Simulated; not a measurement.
Reactions of CH2OSSe (`OC(=S)[SeH]`).

Isolated molecules relaxed with PBE0-D4/def2-TZVP; ΔE leaves out vibrations. CCSD(T)/CBS adds triple-zeta CCSD(T) − MP2 to the extrapolated MP2 energy (def2 sets, frozen cores). This one scheme is used for every species, atoms too. Open shells (•) are unrestricted, without spin–orbit coupling. Spin–orbit coupling would lower the free atoms: a little for C, O, S; clearly for Se. Elements past krypton have def2 core potentials. Bonds to Se, Te are less sure, by a few kJ/mol each and by 10 to 20 or more in all where they break to atoms, as the def2 sets lack core-valence functions. Scalar relativity is left out up to krypton. Each species was taken in one conformer, which may not be the lowest.

Problem. Order these by ΔE at CCSD(T)/CBS, lowest first. (An estimate is asked.)
A. `OC(=S)[SeH]` → `O=C(S)[SeH]`
B. `OC(=S)[SeH]` → C• + 2 H• + O• + S• + Se•
C. `OC(=S)[SeH]` + `BCC#C` → `C#C[SeH]` + `BCC(O)=S`
D. `OC(=S)[SeH]` + H₂Te → `OC(=S)[TeH]` + H₂Se
E. `OC(=S)[SeH]` + `[SiH3]C=S` → `S=C[SiH2][SeH]` + `OC=S`
F. `OC(=S)[SeH]` + `C[SiH]1CO1` → `C[Si]1([SeH])CO1` + `OC=S`

Solution. F (-0.86 eV), E (-0.75 eV), A (-0.09 eV), D (+0.20 eV), C (+0.31 eV), B (+21.17 eV).

Largest T1 diagnostic: 0.018, for `OC=S`.

Wall times of runs on species here (3 to 11 atoms): PBE0-D4/def2-TZVP relaxation (13 runs), 1.4 s to 2.6 min each on 2 to 4 threads; PBE0-D4/def2-TZVP vibrational analysis (10 runs), 1.5 s to 2.3 min each on 2 threads. They ran on various AMD EPYC, Arm Neoverse and Intel Xeon processors (where recorded). Some hosts were shared, so the times are rough. The program was a development build.
